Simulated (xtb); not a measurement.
C2H6Be, triplet, geometry from GFN2-xTB (such geometries of metal compounds can be far from the true shape) (a higher spin typed on purpose: for a closed-shell molecule this is an excited state).

xtb was given this input:
```
$ xtb mol.xyz --gfn 0 --uhf 2 --etemp 3000 --json

# file mol.xyz
9

Be    -0.59151348     0.70898352    -0.63341171
C      1.13439908     0.00718795    -0.73541342
H      1.28983714    -0.98386020    -0.33761048
H      1.76817134     0.71261334    -0.21642873
H      1.35997484     0.01618799    -1.79336085
C     -0.94778829    -0.23317345     0.93651902
H     -1.24309839    -1.23320178     0.65224027
H     -1.78919833     0.28921990     1.37213089
H     -0.13929735    -0.28098028     1.65004216
```

**Question.** What is the computed total energy (a free energy at this electronic temperature) (GFN0-xTB run with xtb)?

**Answer.** -8.2312 Eh

**Question.** What is the computed partial charges in atom order (GFN0-xTB)?

**Answer.** Be1 0.11, C2 -0.43, H3 0.13, H4 0.12, H5 0.12, C6 -0.43, H7 0.13, H8 0.12, H9 0.13
